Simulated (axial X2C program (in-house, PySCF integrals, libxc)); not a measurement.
Curves of MdO⁺ from open-shell CI on f12 s0

Calculated with an axial X2C code built on PySCF integrals: two-component X2C with atomic mean-field Coulomb and Gaunt terms, basis Md dyall-v3z, O dyall-v3z (cores contracted in-house). Orbitals come from Hartree–Fock averaged over the configuration Md f12 s0; CI then distributes these electrons over the f, s shells of Md.

Scan along the bond; masses Md 258.098 u, O 15.995 u. Energies in cm⁻¹ from the lowest point; levels are followed by energy order within each Ω. Lowest level at 1.785 Å: 100% f12.

```csv
R (Å),(1)Ω=0,(1)Ω=1,(1)Ω=2,(1)Ω=3,(1)Ω=4
1.660,3573,3644,3934,4711,5814
1.723,716,815,1170,1954,3105
1.785,0,118,508,1284,2424
1.856,1118,1246,1655,2410,3503
1.928,3800,3932,4343,5068,6102
2.008,8034,8165,8566,9252,10218
2.106,14279,14406,14788,15423,16304
```

(1) Fit the curves (1)Ω=0, (1)Ω=1, (1)Ω=2, (1)Ω=3, (1)Ω=4 near their minima.

The 5 lowest curves are shown; the next is (1)Ω=5, from 4320 cm⁻¹.

Dynamic correlation is missing, so gaps between terms are too wide and other configurations may lie lower; the lowest level listed is that of this model, not necessarily the ground state. At most 4 roots were kept for each Ω > 0 (twice that for Ω = 0) within 2.2 eV of the lowest, so higher up levels can be missing between those listed; levels with Ω > 0 are doubly degenerate and listed once, Ω = 0 levels singly. States that fill the shells left empty in the average are placed too high.

Results:

(1) From the open-shell CI curves, Te from the lowest:

```tsv
level	Te (cm⁻¹)	Re (Å)	ωe (cm⁻¹)
(1)Ω=0	0	1.779	974.2
(1)Ω=1	116	1.779	972.9
(1)Ω=2	504	1.777	969.2
(1)Ω=3	1281	1.778	965.1
(1)Ω=4	2424	1.779	954.1
```

Without dynamic correlation distances can be off by several hundredths of an Å (long for ionic bonds, short for multiple bonds) and the wavenumbers are rough.

Run times: 9 timed runs behind this (inputs of 2 atoms) took 1.7 to 42 s of wall time each (median 2.3 s), on one thread of Arm Neoverse V1. The hosts were shared with other jobs.
